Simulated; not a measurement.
Reactions of CH3BO2 (`BC(=O)O`).

Computed with an electronic-structure code on PBE0-D4/def2-TZVP structures; ΔE is electronic, products minus reactants. CCSD(T)/CBS is the MP2 limit (def2-TZVPP, def2-QZVPP) plus CCSD(T) − MP2 in def2-TZVPP, frozen cores. This one scheme is used for every species. No spin–orbit coupling; open shells (•) take unrestricted orbitals. For As, Ge outer-core shells are correlated without core-valence functions, which leaves a few kJ/mol of doubt a bond. Scalar relativity is left out up to krypton. Each species was taken in one conformer, which may not be the lowest. Close contacts that the SMILES don't draw, and that count in the energies: O···B 1.68 Å in `BC(N)=O`.

**Question.** Order these by ΔE at CCSD(T)/CBS, lowest first. (An estimate is asked.)
A. `BC(=O)O` + `[CH3][Al]([NH2])[OH]` → `[BH2][Al]([CH3])[NH2]` + `O=C(O)O`
B. `BC(=O)O` + `[SiH3]C[AsH2]` → `B[AsH]C[SiH3]` + `O=CO`
C. `BC(=O)O` + NH₃ → `BC(N)=O` + H₂O
D. `BC(=O)O` + `[OH][GeH2][SiH2][SiH3]` → `[BH2][GeH2][SiH2][SiH3]` + `O=C(O)O`
E. `BC(=O)O` + `C=CCC` → `C=C(CC)C(=O)O` + BH₃
F. `BC(=O)O` + `CN1C[SiH2]1` → `BN1C[SiH2]1` + `CC(=O)O`
G. `BC(=O)O` + `NC(F)S` → `BNC(F)S` + `O=CO`
H. `BC(=O)O` → `[BH2]`• + `O=[C]O`•

**Answer.** F (-47.4 kcal/mol), G (-32.6 kcal/mol), B (-5.8 kcal/mol), C (-3.8 kcal/mol), E (+1.4 kcal/mol), D (+4.9 kcal/mol), A (+42.5 kcal/mol), H (+106.4 kcal/mol).

Largest T1 diagnostic: 0.022, for `O=[C]O`•.

Wall-clock times of runs on species here: PBE0-D4/def2-TZVP vibrational analysis (19 runs), 0.8 s to 3.5 min each. They ran on 2 to 4 threads of various AMD EPYC, Arm Neoverse and Intel Xeon processors (where recorded), plus one NVIDIA H100 GPU for one of the runs. Some shared hosts and GPUs; development build.
